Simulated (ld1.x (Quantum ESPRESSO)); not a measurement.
Values are calculated unless marked as measured or tabulated.
## Pseudopotentials across the periodic table

Generated with ld1.x 7.5 (TM, RRKJ, ultrasoft, PAW), atompaw 4.2 or ONCVPSP 4.0.1. The cutoff is in Ry: for ld1.x and atompaw files where the sum of valence levels is converged to 10 mRy in a Bessel basis, for ONCV files where the hardest occupied wave has 1 mHa per electron of residual kinetic energy. The error is the largest all-electron minus pseudo excitation energy over each file’s own test configurations (ionisations up to +4, promotions, holes and added fractions of an electron), all of which were solved. The labels leave out finer settings (local radius, basis sizes, second energies), which also bear on the numbers. Spin-polarised tests are not counted. The rows are a selection from randomly drawn settings: files with unsolved tests, undetermined cutoffs or missed reference levels are left out.

A true bound ghost makes a file unfit for plane-wave use even where its test errors are small: the radial tests pick states by their node count and pass the ghost by.

| element | potential | cutoff (Ry) | largest error (meV) | bound ghosts |
| --- | --- | --- | --- | --- |
| N | TM, LDA (PZ), scalar-relativistic, rc 0.70/1.80 (sp), local smoothed, core correction no, reference 2s1.5 2p3.5 | 120 | +368 | none |
| Si | TM, PBE, non-relativistic, rc 1.75/1.55 (sp), local smoothed, core correction yes, reference 3s2 3p1.5 | 30 | +38 | none |
| Mn | TM, PBE, fully relativistic, rc 2.60/3.45/1.90 (spd), local smoothed, core correction yes, reference 3d5 4s2 4p0 | 70 | -265 | none |
| Sr | ultrasoft, PBE, scalar-relativistic, rc 2.55/2.40/2.85 (spd), local smoothed, core correction yes, reference 4s2 4p6 4d0 5s2 5p0 | 15 | -58 | none |
| Pt | TM, PBEsol, fully relativistic, rc 2.30/2.35/1.60 (spd), local s, core correction no, reference 5d9 6s0 6p1 | 40 | -240 | none |
| Po | TM, PBE, scalar-relativistic, rc 1.60/1.80 (sp), local smoothed, core correction no, reference 6s2 6p4 | 50 | -67 | s, p, d |

**Question.** Fill in the row for O: RRKJ, BP86, fully relativistic, rc 0.95/1.15/1.20 (spd), local d, core correction yes, reference 2s2 2p2.

**Answer.** cutoff 100 Ry, largest error +487 meV, bound ghosts: none.

Timing: 7 timed runs behind this took 0.94 to 6.7 s of wall time each (median 2.1 s), on one thread (processor not recorded).
